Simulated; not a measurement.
Spin states of [SnI]+ ([Sn+][I]). Each multiplicity (1, 3) was relaxed separately, from its own PBE0/def2-TZVP with def2 ECPs geometry; that of the singlet:

```xyz
2

Sn    -0.8266    -0.6858    -0.7253
I      0.8266     0.6858     0.7253
```

Charge 1. Energies are electronic, without zero-point terms. Only these multiplicities were tried. The multiplicity alone is fixed; the spatial state is the one that the search reached.

Task: Give the order of the spin states from frozen-core CCSD(T)/def2-TZVP with def2 ECPs (restricted for the singlet, unrestricted otherwise).

Result: Singlet < triplet. The singlet lies lowest; the triplet follows 57.9 kcal/mol above it.

```tsv
state	ΔE (kcal/mol)	<S²> of the reference	point group	bonding	Hessian
singlet	0.0	0.00	C∞v	same bonds	minimum
triplet	57.9	2.02	C∞v	same bonds	minimum
```

- singlet: Bonds (Å): Sn1–I2 2.593.
- triplet: Bond lengths (Å): Sn1–I2 3.071.

Frozen orbitals beyond the core potentials: 8. Spin–orbit coupling is left out, which matters for heavy atoms.
